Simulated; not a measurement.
Consider the formal exchange of groups at a Ge–C bond: `C/C=[CH]/[GeH3]` + `BCO` → `B[CH2][GeH3]` + `C/C=C/O`.

Isolated molecules relaxed with PBE0-D4/def2-TZVP; ΔE leaves out vibrations. CCSD(T)/CBS is the MP2 limit (def2-TZVPP, def2-QZVPP) plus CCSD(T) − MP2 in def2-TZVPP, frozen cores. Double bonds are as drawn, so ΔE can hold a change between cis and trans. Functionals use def2-TZVPP. For Ge outer-core shells are correlated without core-valence functions, which leaves a few kJ/mol of doubt a bond. Scalar relativity is left out up to krypton. Each species was taken in one conformer, which may not be the lowest. Close contacts that the SMILES don't draw, and that count in the energies: O···B 1.68 Å in `BCO`.

```tsv
level	ΔE (kcal/mol)
B97M-V	-13.9
revPBE	-13.1
```

Question: What does CCSD(T)/CBS give? (Best estimate.)

Answer: Computed: -12.6 kcal/mol. The listed levels differ from it by -1.3, -0.5 kcal/mol.

Largest T1 diagnostic among the species: 0.012.

Leaving LDA and LC-ωPBE aside and taking each functional with its dispersion term where it has one, the values, not all of them listed here, spread over 2.6 kcal/mol, from BHLYP-D4 to ωB97M-V. LDA lies +1.0 kcal/mol from PBE without D4. From PBE to PBE0 (25 % exact exchange), in def2-TZVPP and without D4, ΔE moves by −0.8 kcal/mol. In def2-TZVPP, CCSD(T) changes the Hartree–Fock value by +5.5 kcal/mol (the triples alone add +0.8 kcal/mol) and MP2 changes it by +5.4 kcal/mol.

CCSD(T)/CBS has its own doubt, a few kJ/mol and more with outer-core shells, so smaller differences from it don't rank the levels.

Wall-clock times of runs on species here (8 to 12 atoms): PBE0-D4/def2-TZVPP single point (4 runs), 1.6 to 4.1 s each; B97M-V/def2-TZVPP single point (4 runs), 5.5 to 11 s each; PBE0-D4/def2-TZVP relaxation (4 runs), 11 to 27 s each; PBE0-D4/def2-TZVP vibrational analysis (4 runs), 49 s to 2.7 min each. They ran on 2 to 4 threads of various Arm Neoverse and Intel Xeon processors. The hosts were shared, so the times are rough. The program was a development build.
